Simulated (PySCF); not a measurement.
Working out the ionisation energy of Po

Po [Xe] 4f14 5d10 6s2 6p4 (3P) → Po⁺ [Xe] 4f14 5d10 6s2 6p3 (4S). All numbers are calculated (PySCF 2.14, scalar relativity through the core potential, in def2-SVP with the def2 core potential (60 electrons) (4s4p2d, 26 functions)). Frozen: 5s2 5p6 5d10. Energies in hartree (1 hartree = 27.21139 eV):

```
            part   Po (lower)  Po⁺ (upper)
             UHF  -236.719465  -236.453704
CCSD correlation    -0.062006    -0.045564
             (T)    -0.000528    -0.000341
```

Q: What does Hartree-Fock give?

A: (-236.453704) − (-236.719465) = 0.265761 hartree = 7.232 eV.

Q: What do CCSD and CCSD(T) give?

A: The CCSD correlation energies differ by 0.016442 hartree = 0.447 eV and the triples by 0.000187 hartree = 0.005 eV, so CCSD gives 7.679 eV and CCSD(T) 7.684 eV.

Reference: 8.418 eV (measured; NIST Atomic Spectra Database, ionization energies), between the lowest levels; spin-orbit coupling is absent from the calculation.

A double-zeta basis recovers only part of the correlation energy.

What remains against the reference includes basis incompleteness, the frozen core and higher excitations.

Time and hardware: of two of the runs behind this (PySCF), the shorter took 0.16 s of wall time and the longer 0.18 s, on one thread of Arm Neoverse N1. The hosts were shared, so the times are rough. Work shared with other runs, such as the integrals, isn't counted.
